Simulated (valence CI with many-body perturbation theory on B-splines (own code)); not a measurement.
## From CI to CI+MBPT in Fm XXXVIII

Computed by valence CI with perturbative core correlation (CI+MBPT): three valence electrons over a frozen Dirac-Fock core [Kr] 4d10 4f14, radial functions for each j: 11 s, 11 p, 9 d, 7 f, 5 g, 2 h, 1 i, with the one-electron correlation potential Σ1, the two-electron term Σ2, the three-electron term Σ3, Breit, model QED; selected CI, second order for the rest (own B-spline code, finite nucleus).

The last digits are not significant, and no measured levels were compared; by estimate large intervals hold to a few tenths of a per cent, small ones and those within an open d or f shell to about a per cent. The list stops below the first excitations out of the core.

Each rung adds one term. CI alone is the Dirac-Coulomb CI over the frozen core; QED comes last and gives the full result, which names the levels. Energies are above (5s^2 5p1/2) J=1/2 on the same rung, in cm⁻¹.

Levels are named by their leading jj configuration (3d3/2^4 stands for four electrons in 3d with j = 3/2), which in mixed levels can hold well under half, so a name can repeat and another be missing. Letters in brackets count levels of one name in rising energy.

```tsv
Level	CI alone	+ Σ1	+ Σ2	+ Σ3	+ Breit	Full
(5s 5p1/2^2) J=1/2	684390	684274	685507	685516	692505	683664
(5s^2 5p3/2) J=3/2	1020470	1027050	1029610	1029650	1018770	1019050
(5s 5p1/2 5p3/2) J=3/2 [a]	1618900	1625270	1635160	1635320	1631410	1622880
(5s 5p1/2 5p3/2) J=5/2	1673240	1679680	1685950	1686060	1681880	1673390
(5s 5p1/2 5p3/2) J=3/2 [b]	1743550	1750070	1749730	1749740	1745550	1737180
(5s 5p1/2 5p3/2) J=1/2	1753600	1760050	1755530	1755580	1751630	1743150
```

How does the ionisation energy move along the ladder, and which term matters most?

CI alone 1430.7, + Σ1 1433.9, + Σ2 1434.4, + Σ3 1434.3, + Breit 1431.9, + QED 1431.7 eV. The largest step is Σ1, 3.3 eV. NIST lists 1420 ± 70 eV (theoretical).

Run time: the calculation behind this needed 64 s of wall time on one thread of Intel Xeon 6975P-C (Granite Rapids). The host was shared with other jobs.
